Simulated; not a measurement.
Saddle point of CH₆ClNOSi, closed shell (CH₆ClNOSi ([CH3][NH][SiH]([OH])[Cl]) → SiHClO ([O][SiH][Cl]) + CH₅N ([CH3][NH2]) (still joined by a long Si–N bond); bonds formed: N2–H5; bonds broken: O4–H5; bonds weakened to dative contacts: Si1–N2), PBE0-D4/def2-TZVP structure:

```xyz
11
angstrom
Si -0.8358 0.5493 1.0647
N 0.3216 0.3514 -0.3546
C 0.7112 -0.9685 -0.8456
O -1.9152 1.0149 0.0163
H -0.7906 0.7859 -0.7188
H -0.9548 -0.7198 1.8114
Cl -0.0154 1.9095 2.3633
H 1.0790 1.0229 -0.4091
H 1.5049 -1.4070 -0.2372
H -0.1553 -1.6304 -0.8093
H 1.0503 -0.9082 -1.8810
```

Energies are electronic, without zero-point energy. Barriers and step energies count from the start structure reached by relaxing down the imaginary mode; all methods use the PBE0-D4 structures, on which another method's saddle can fall below an end. Program: an electronic-structure code. Basis: def2-TZVPP, with def2-QZVPP for the basis limit. Cores are frozen in the correlated methods. B3LYP uses VWN-RPA correlation. Extrapolation: Hartree–Fock as exp(−7.88 √X), correlation as X^−2.97.

| method | barrier (kJ/mol) | step energy (kJ/mol) |
| --- | --- | --- |
| SPW92 | 125.4 | 92.0 |
| PBE-D4 | ? | 85.8 |
| BLYP-D4 | 147.2 | 84.0 |
| r2SCAN-D4 | 152.4 | 94.4 |
| B97M-V | 167.5 | 97.1 |
| PBE0-D4 | 157.7 | 100.3 |
| B3LYP-D4 | ? | 96.8 |
| r2SCAN0-D4 | 167.0 | 105.2 |
| BHLYP-D4 | 186.8 | 111.5 |
| CAM-B3LYP-D4 | 168.4 | 103.3 |
| wB97X-V | 167.8 | 102.1 |
| wB97M-V | 166.5 | 101.2 |
| B2PLYP | 162.9 | 96.0 |
| PBE-QIDH | 166.2 | 103.7 |
| RPA on PBE | 161.1 | 92.9 |
| HF | ? | 126.7 |
| MP2 | 158.7 | 94.4 |
| CCSD | 176.9 | 103.7 |
| CCSD(T) | 165.8 | 97.6 |

Question: Fill in the withheld barriers. (An estimate is asked for; the value comes from the calculation.)

Answer: By the calculation: HF 223.4; B3LYP-D4 163.3; PBE-D4 136.7 kJ/mol. Each is the energy of the saddle less that of the start structure, by the same method.

For comparison, the barrier by CCSD(T) at an estimated basis limit (MP2 extrapolated from triple and quadruple zeta, plus CCSD(T) − MP2 in triple zeta) is 166.8 kJ/mol.

T1 diagnostic: at most 0.014.

Labels in which every atom is bracketed show which atoms are joined, not bond orders.

For scale, one of the runs: CCSD(T)/def2-TZVPP, 261 basis functions, launched by `dft run in.yaml --threads 8 --pin off --events-out ev --progress --plain --max-ram 19148MiB`. Hardware: 8 CPU threads of an Arm Neoverse V2, shared host. Wall time 87 s; peak host memory 6.2 GiB.
